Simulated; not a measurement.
Dispersion coefficients C6 (hartree bohr^6) between ground-configuration atoms and ions, from the Casimir-Polder integral (3/pi) of alpha_A(iw) alpha_B(iw). Method: non-relativistic Kohn-Sham, exchange-only LDA, spin-polarised, spherical densities, point nucleus; open shells are filled with parallel spins first (spin-orbit coupling, left out, can overturn this in heavy ions); computed with a radial shooting solver on a logarithmic mesh with Libxc functionals. Response by self-consistent Sternheimer equations with the Hartree and adiabatic exchange-only LDA kernel. For heavy and open-shell atoms this level of theory can miss by tens of per cent.

C6,H,Mn+,Br3+,P+,Ne2+,Nb3+
H,10.67,,,,,
Mn+,39.19,147.1,,,,
Br3+,14.53,52.85,23.65,,,
P+,28.64,104.2,41.33,78.40,,
Ne2+,2.538,9.500,4.819,7.565,1.142,
Nb3+,14.80,54.26,25.03,42.55,5.320,26.83

Static polarisabilities (bohr^3): H (1s1) 6.436, Mn+ ([Ar] 3d5 4s1) 28.03, Br3+ ([Ar] 3d10 4s2 4p2) 6.193, P+ ([Ne] 3s2 3p2) 15.00, Ne2+ ([He] 2s2 2p4) 0.8927, Nb3+ ([Kr] 4d2) 6.138. The combination rule 2 Ca Cb / ((alpha_b/alpha_a) Ca + (alpha_a/alpha_b) Cb) gives 5.213 for Nb3+-Ne2+, against 5.320 from the integral.

Cost: 6 timed runs behind this took 0.06 to 0.89 s of wall time each (median 0.49 s), on one thread (processor not recorded).
